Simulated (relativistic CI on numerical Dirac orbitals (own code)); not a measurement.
# Slater and spin-orbit integrals, Bk26+

These numbers are calculated, not measured: Dirac-Coulomb-Breit CI, KLI orbitals optimised for each configuration, QED by a radiative potential, unscaled Slater integrals (own radial code, finite nucleus).

Slater integrals F^k, G^k are unscaled and averaged over j, outside the closed core [Kr] 4d10 4f14; ζ comes from projecting the Hamiltonian with its Breit term on Σ l·s of the shell.

- 5s2 5p6 5d3: F^2(5d,5d) = 151120, F^4(5d,5d) = 104630, ζ(5d) = 50037 cm⁻¹; <r>(5d) = 0.6913, <r^2>(5d) = 0.5367 (bohr units).
- 5s2 5p6 5d2 5f: F^2(5d,5d) = 151120, F^4(5d,5d) = 104610, ζ(5d) = 50227, F^2(5d,5f) = 141070, F^4(5d,5f) = 96430, G^1(5d,5f) = 174780, G^3(5d,5f) = 112230, G^5(5d,5f) = 82092, ζ(5f) = 7901.7 cm⁻¹; <r>(5d) = 0.691, <r^2>(5d) = 0.5364, <r>(5f) = 0.7566, <r^2>(5f) = 0.6485 (bohr units).
- 5s2 5p5 5d4: ζ(5p) = 489460, F^2(5d,5d) = 151210, F^4(5d,5d) = 104680, F^2(5p,5d) = 156370, G^1(5p,5d) = 193780, G^3(5p,5d) = 123920, ζ(5d) = 50252 cm⁻¹; <r>(5p) = 0.6295, <r^2>(5p) = 0.4436, <r>(5d) = 0.6907, <r^2>(5d) = 0.5359 (bohr units).

Problem. Give the Racah parameters of the d shell in 5s2 5p6 5d3.

Solution. B = F²/49 − 5F⁴/441 = 1898 cm⁻¹ and C = 35F⁴/441 = 8304 cm⁻¹.

Averages of the first 10 configurations, taken without configuration mixing, which lowers the lowest level and can move excited configurations by several eV; other configurations of the list can lie among them:

```csv
Configuration,Parity,States,Average energy above the lowest level (eV)
5s2 5p6 5d3,even,120,30.0
5s2 5p6 5d2 5f,odd,630,184.5
5s2 5p5 5d4,odd,1260,190.0
5s2 5p6 5d2 6s,even,90,191.3
5s2 5p6 5d2 5g,even,810,320.0
5s 5p6 5d4,even,420,334.0
5s2 5p6 5d2 6p,odd,270,250.7
5s2 5p6 5d 5f 6s,odd,280,347.1
5s 5p6 5d3 5f,odd,3360,487.7
5s2 5p6 5d 6s 6p,odd,120,413.6
```

Cost: the calculation behind this took 4.8 s of wall time on one thread of Arm Neoverse N1. The host was shared, so the time is rough.
